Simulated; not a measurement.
Pd+, configuration [Kr] 4d8 4f1 (not the ground configuration). All-electron calculation, non-relativistic Kohn-Sham, SCAN, spin-unpolarised, spherical densities, point nucleus; meta-GGA in the generalised Kohn-Sham scheme; relativity is left out, which matters for an element this heavy. Program: a radial shooting solver on a logarithmic mesh with Libxc functionals.

Normalised radial functions P(r) = r R(r), r in bohr:

r              3s      3d       4s
0.001508   0.1201  0.0000   0.0509
0.002456   0.1870  0.0000   0.0793
0.003969   0.2811  0.0001   0.1193
0.006466   0.4049  0.0006   0.1718
0.01045    0.5324  0.0025   0.2257
0.01702    0.5956  0.0097   0.2520
0.02751    0.4509  0.0352   0.1894
0.04481   -0.0600  0.1189  -0.0296
0.07301   -0.7949  0.3494  -0.3393
0.118     -0.9266  0.8213  -0.3701
0.1922     0.3467  1.4531   0.2118
0.3106     1.7420  1.6842   0.6433
0.506      1.3054  1.0919  -0.2219
0.8177     0.2869  0.3209  -1.1680
1.332      0.0133  0.0303  -0.7337
2.153      0.0001  0.0006  -0.1329
3.507      0.0000  0.0000  -0.0047
5.668      0.0000  0.0000  0.0000
9.233      0.0000  0.0000  0.0000
14.92      0.0000  0.0000  0.0000
24.31      0.0000  0.0000   0.0000

3s: eigenvalue -633.35 eV, 2 radial nodes at r = 0.0429, 0.174 bohr, <r> = 0.391 bohr, 90 % of the charge inside 0.574 bohr. 3d: eigenvalue -355.38 eV, 0 radial nodes, <r> = 0.357 bohr, 90 % of the charge inside 0.565 bohr. 4s: eigenvalue -103.31 eV, 3 radial nodes at r = 0.0426, 0.167, 0.466 bohr, <r> = 0.974 bohr, 90 % of the charge inside 1.41 bohr.

Empty levels of this run are not shown, since the potential may be unsettled where no density lies.

Run time: the run behind this took 0.1 s on one thread (processor not recorded).
